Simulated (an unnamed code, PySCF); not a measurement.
C2H2BClO (SMILES C#CB(O)Cl), singlet, at a GFN2-xTB geometry. Base run: CASSCF(4,4)/6-31G run with PySCF.

PySCF was given this input:
```python
from pyscf import gto, scf, mcscf
import numpy

mol = gto.M(
    atom='''
B    -0.23530942    0.05065598   -0.31879036
C     0.95722815    0.97668824   -0.09886950
C     1.90081975    1.69957025    0.08675153
H     2.72725879    2.32812622    0.25472632
Cl   -0.53405600   -1.20634173    0.83567157
O    -1.08472265    0.13147386   -1.34914136
H    -0.94226590    0.81706148   -2.00135251
''',
    basis='6-31g',
    verbose=3,
)

mf = scf.RHF(mol)
mf.kernel()
mc = mcscf.CASSCF(mf, 4, 4)
mc.fix_spin_(ss=0.0)
mc.kernel()
occ = numpy.linalg.eigvalsh(mc.fcisolver.make_rdm1(mc.ci, mc.ncas, mc.nelecas))[::-1]
ss = mc.fcisolver.spin_square(mc.ci, mc.ncas, mc.nelecas)[0]
print('natural occupations', occ.round(4), ' <S^2>', round(ss, 4))
```

Programs used: unnamed code, PySCF; a row that names a program was run with it.

Variants of this job, named by their change:

| change | ΔE vs base (kcal/mol) | natural occupations | <S^2> of the state |
|---|---|---|---|
| base | 0.000 | 1.93 1.93 0.07 0.07 | 0.00 |
| orbitals = fixed (CASCI) | 34.28 | 1.98 1.98 0.02 0.02 | 0.00 |
| start = MP2 natural orbitals | 0.000 | 1.93 1.93 0.07 0.07 | 0.00 |
| state_average = 2 states | 6.90 | - | - |
| solver = newton | 0.000 | 1.93 1.93 0.07 0.07 | 0.00 |
| active space = 4 electrons, 5 orbitals | -1.48 | 1.93 1.93 0.07 0.07 0.00 | 0.00 |
| orbitals = fixed (CASCI); correction = SC-NEVPT2 | ? | 1.98 1.98 0.02 0.02 | 0.00 |
| fix_spin_ = off | 0.000 | 1.93 1.93 0.07 0.07 | 0.00 |
| active space = 2 electrons, 4 orbitals | ? | ? | 0.00 |
| code = unnamed | 0.009 | - | - |
| active space = 4 electrons, 3 orbitals | ? | ? | 0.00 |

Q: Complete the blanks.

A: 
- orbitals = fixed (CASCI); correction = SC-NEVPT2, ΔE vs base (kcal/mol): -202.1
- active space = 2 electrons, 4 orbitals, ΔE vs base (kcal/mol): 28.18
- active space = 2 electrons, 4 orbitals, natural occupations: 1.94 0.06 0.00 0.00
- active space = 4 electrons, 3 orbitals, ΔE vs base (kcal/mol): 29.10
- active space = 4 electrons, 3 orbitals, natural occupations: 2.00 1.93 0.07

Active orbitals are taken around the Fermi level unless the row says otherwise; CASSCF can end in different local minima, and two programs can end on different orbitals. State-averaged rows give the lowest state.
